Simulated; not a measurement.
Pa I, configuration [Hg] 5f2 6p4 6d1 7s2 7d2 (not the ground configuration).

Method: Dirac Kohn-Sham, LDA (Slater exchange, Perdew-Wang correlation), spin-unpolarised, spherical densities, point nucleus; open shells are shared between the two j in proportion to 2j + 1; computed with a radial shooting solver on a logarithmic mesh with Libxc functionals.

Energy parts (eV):
part                       energy
total                  -742493.19
kinetic                 905570.82
electron-nucleus      -1912129.89
Hartree                 276436.36
exchange-correlation    -12370.49

Orbitals (lengths in bohr, moments of r in powers of bohr):
| orbital | occ. | eigenvalue (eV) | <r^2> | <1/r> | <r^4> |
|---|---|---|---|---|---|
| 1s1/2 | 2 | -112724.8 | 0.0002698 | 120.6 | 2.075e-07 |
| 2s1/2 | 2 | -20977.05 | 0.003984 | 30.39 | 0.00002833 |
| 2p1/2 | 2 | -20221.71 | 0.002752 | 30.28 | 0.00001627 |
| 2p3/2 | 4 | -16597.81 | 0.003919 | 22.50 | 0.00003019 |
| 3s1/2 | 2 | -5284.334 | 0.02578 | 11.06 | 0.001010 |
| 3p1/2 | 2 | -4941.306 | 0.02319 | 10.96 | 0.0008582 |
| 3p3/2 | 4 | -4108.871 | 0.02934 | 8.898 | 0.001347 |
| 3d3/2 | 4 | -3563.231 | 0.02204 | 8.804 | 0.0008552 |
| 3d5/2 | 6 | -3393.326 | 0.02368 | 8.385 | 0.0009737 |
| 4s1/2 | 2 | -1345.519 | 0.1200 | 4.738 | 0.02066 |
| 4p1/2 | 2 | -1191.719 | 0.1199 | 4.626 | 0.02111 |
| 4p3/2 | 4 | -975.6651 | 0.1479 | 3.914 | 0.03194 |
| 4d3/2 | 4 | -729.9679 | 0.1478 | 3.734 | 0.03378 |
| 4d5/2 | 6 | -690.1277 | 0.1568 | 3.586 | 0.03791 |
| 4f5/2 | 6 | -367.1858 | 0.1518 | 3.315 | 0.04150 |
| 4f7/2 | 8 | -356.9139 | 0.1564 | 3.260 | 0.04390 |
| 5s1/2 | 2 | -307.1747 | 0.5203 | 2.095 | 0.3804 |
| 5p1/2 | 2 | -247.9572 | 0.5677 | 1.982 | 0.4612 |
| 5p3/2 | 4 | -197.3118 | 0.7018 | 1.719 | 0.7053 |
| 5d3/2 | 4 | -110.8075 | 0.8996 | 1.495 | 1.224 |
| 5d5/2 | 6 | -103.3361 | 0.9577 | 1.440 | 1.388 |
| 6s1/2 | 2 | -58.2424 | 2.464 | 0.8963 | 8.603 |
| 6p1/2 | 1.33333 | -40.7474 | 3.038 | 0.8006 | 13.39 |
| 6p3/2 | 2.66667 | -31.7459 | 3.848 | 0.6977 | 21.55 |
| 5f5/2 | 0.857143 | -15.2256 | 2.418 | 0.9287 | 11.51 |
| 5f7/2 | 1.14286 | -14.4129 | 2.528 | 0.9085 | 12.64 |
| 6d3/2 | 0.4 | -11.3022 | 7.331 | 0.5030 | 84.85 |
| 6d5/2 | 0.6 | -10.4779 | 7.883 | 0.4839 | 98.24 |
| 7s1/2 | 2 | -10.3684 | 13.08 | 0.3731 | 245.7 |
| 7p1/2 | 0 | -6.2838 | 18.73 | 0.3115 | 520.8 |
| 7p3/2 | 0 | -4.9203 | 24.13 | 0.2728 | 867.2 |
| 7d3/2 | 0.8 | -1.2697 | 69.74 | 0.1587 | 7413 |
| 7d5/2 | 1.2 | -1.1943 | 73.99 | 0.1537 | 8300 |
| 6f5/2 | 0 | -0.1744 | 122.4 | 0.1220 | 27400 |
| 6f7/2 | 0 | -0.1669 | 124.9 | 0.1205 | 28490 |

The highest occupied level is 7d5/2 at -1.194 eV. The configuration is held as typed, so some empty levels lie below it. The density falls to 0.001 e/bohr^3 at r = 5.49 bohr.

Cost: the run behind this took 0.36 s (wall time) on one thread (processor not recorded).
